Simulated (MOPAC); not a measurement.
MOPAC input (PM6):

```
PM6 FORCE THERMO(298,298) PRECISE LET CHARGE=1 GEO-OK AUX(PRECISION=9) THREADS=1
F3Ge

F    -1.07958791 1   -1.23074564 1    0.00569095 1
Ge    0.00000058 1    0.00000071 1   -0.00000000 1
F     1.60531488 1   -0.31943119 1   -0.03464393 1
F    -0.52572812 1    1.55017542 1    0.02895299 1
```

From the last part of the output:

```
     F    4   0.118572   4.590396   0.118571   4.695884

          HEAT OF FORMATION =       8.588021 KCALS/MOLE

          ZERO POINT ENERGY       3.807 KCAL/MOL

           NORMAL COORDINATE ANALYSIS (Total motion = 1 Angstrom)

   Root No.       1         2         3         4         5         6

                 1 E'      1 E'      1 A2"     1 A1'     2 E'      2 E'

                 163.2     163.2     165.7     652.6     759.2     759.2

           1    0.0225   -0.1177   -0.0000    0.3333    0.4173   -0.0636
           2    0.4133    0.0812    0.0000    0.0000   -0.0001   -0.0004
           3    0.0000    0.0000   -0.2642   -0.0000   -0.0000   -0.0000
           4    0.0226   -0.1182    0.0000   -0.0000   -0.1637    0.0250
           5   -0.1167   -0.0229   -0.0000    0.0000   -0.0237   -0.1725
           6   -0.0000    0.0000    0.2074   -0.0000    0.0000   -0.0000
           7   -0.2838    0.2396   -0.0000   -0.1667    0.1302    0.1748
           8    0.0607   -0.2291    0.0000   -0.2887    0.2261    0.3023
           9    0.0000   -0.0000   -0.2642   -0.0000    0.0000    0.0000
          10    0.1748    0.3297   -0.0000   -0.1667    0.0779   -0.2066
          11   -0.0282    0.2355    0.0000    0.2887   -0.1356    0.3574
          12    0.0000   -0.0000   -0.2642    0.0000   -0.0000    0.0000

           MASS-WEIGHTED COORDINATE ANALYSIS (NORMAL COORDINATES)

   Root No.       1         2         3         4         5         6

                 1 E'      1 E'      1 A2"     1 A1'     2 E'      2 E'

                 163.2     163.2     165.7     652.6     759.2     759.2

           1    0.0371   -0.1992   -0.0000    0.5774    0.6847   -0.1009
           2    0.7089    0.1321    0.0000    0.0000   -0.0001   -0.0007
           3    0.0000    0.0000   -0.4321   -0.0000   -0.0000   -0.0000
           4    0.0729   -0.3912    0.0000   -0.0000   -0.5249    0.0774
           5   -0.3912   -0.0729   -0.0000    0.0000   -0.0774   -0.5249
           6   -0.0000    0.0000    0.6632   -0.0000    0.0000   -0.0000
           7   -0.4831    0.4086   -0.0000   -0.2887    0.2144    0.2716
           8    0.1011   -0.3881    0.0000   -0.5000    0.3724    0.4696
           9    0.0000   -0.0000   -0.4321   -0.0000    0.0000    0.0000
          10    0.3034    0.5552   -0.0000   -0.2887    0.1269   -0.3219
          11   -0.0455    0.3984    0.0000    0.5000   -0.2211    0.5571
          12    0.0000   -0.0000   -0.4321    0.0000   -0.0000    0.0000

          DESCRIPTION OF VIBRATIONS

 VIBRATION          2    1E'         ATOM PAIR     ENERGY CONTRIBUTION    RADIAL
 FREQUENCY           163.24         Ge2 -- F 4         +48.6% (114.1%)      0.4%
 TRANSITION DIPOLE   2.2998         Ge2 -- F 3         +36.4% ( 98.7%)      2.2%
 TRAVEL (Ang.)       0.2281         F 1 -- Ge2         +15.0% ( 63.4%)     46.7%
 REDUCED MASS        7.9404
 EFFECTIVE MASS     41.8705
 FORCE CONSTANT      0.1247

 VIBRATION          3    1A2"        ATOM PAIR     ENERGY CONTRIBUTION    RADIAL
 FREQUENCY           165.71         Ge2 -- F 4         +33.3% ( 62.7%)      0.0%
 TRANSITION DIPOLE   3.7496         Ge2 -- F 3         +33.3% ( 62.7%)      0.0%
 TRAVEL (Ang.)       0.1593         F 1 -- Ge2         +33.3% ( 62.7%)      0.0%
 REDUCED MASS       16.0296
 EFFECTIVE MASS     38.3032
 FORCE CONSTANT      0.2593

 VIBRATION          4    1A1'        ATOM PAIR     ENERGY CONTRIBUTION    RADIAL
 FREQUENCY           652.63         F 1 -- Ge2         +33.3% ( 57.3%)    100.0%
 TRANSITION DIPOLE   0.0000         Ge2 -- F 3         +33.3% ( 57.3%)    100.0%
 TRAVEL (Ang.)       0.1277         Ge2 -- F 4         +33.3% ( 57.3%)    100.0%
 REDUCED MASS        6.3328
 EFFECTIVE MASS     18.9984
 FORCE CONSTANT      1.5892

 VIBRATION          6    2E'         ATOM PAIR     ENERGY CONTRIBUTION    RADIAL
 FREQUENCY           759.24         Ge2 -- F 4         +52.5% ( 78.3%)     97.1%
 TRANSITION DIPOLE   3.8722         Ge2 -- F 3         +39.4% ( 67.8%)     89.5%
 TRAVEL (Ang.)       0.0913         F 1 -- Ge2          +8.1% ( 30.7%)     10.4%
 REDUCED MASS       10.6563
 EFFECTIVE MASS     30.6182
 FORCE CONSTANT      3.6192

      SYMMETRY NUMBER FOR POINT-GROUP D3h =  6

          SYSTEM IS A GROUND STATE

 F3Ge

          MOLECULE IS NOT LINEAR

          THERE ARE  6 GENUINE VIBRATIONS IN THIS SYSTEM
          THIS THERMODYNAMICS CALCULATION IS LIMITED TO
          MOLECULES WHICH HAVE NO INTERNAL ROTATIONS

                    CALCULATED THERMODYNAMIC PROPERTIES
                                          *
   TEMP. (K)   PARTITION FUNCTION   H.O.F.    ENTHALPY  HEAT CAPACITY ENTROPY
                                   KCAL/MOL   CAL/MOLE    CAL/K/MOL  CAL/K/MOL

 298.00  VIB.     0.6719D+01                  1362.3344     8.0205     8.3571
         ROT.     0.1201D+05                   888.2803     2.9808    21.6477
         INT.     0.8070D+05                  2250.6147    11.0013    30.0048
         TRA.     0.1426D+28                  1480.4672     4.9680    40.4883
         TOT.                        8.588    3731.0818    15.9693    70.4931

   *: NOTE: HEATS OF FORMATION ARE RELATIVE TO THE
            ELEMENTS IN THEIR STANDARD STATE AT 298K
              (=  Standard Enthalpy of Formation).

            Hvib:  Zero-point energy is not included.
                   frequencies of less than zero cm-1 are not included.
            Hrot = (3/2)RT
            Htra = (3/2)RT + pV = (5/2)RT

            Heat capacity is Cp, not Cv

          For more information, see: HTTP://OpenMOPAC.net/Manual/thermochemistry.html

           FORCE CONSTANT IN CARTESIAN COORDINATES (Millidynes/A)

    ATOM   CHEMICAL       X               Y               Z
   NUMBER   SYMBOL  FORCE CONSTANT  FORCE CONSTANT  FORCE CONSTANT

      1       F        4.692166        0.154760        0.057311
      2      Ge        7.120761        7.120761        0.516557
      3       F        1.289116        3.557810        0.057311
      4       F        1.289107        3.557819        0.057311

 **********************
 *                    *
 * JOB ENDED NORMALLY *
 *                    *
 **********************

 == MOPAC DONE ==
```

The dipole moment of an ion depends on the origin.
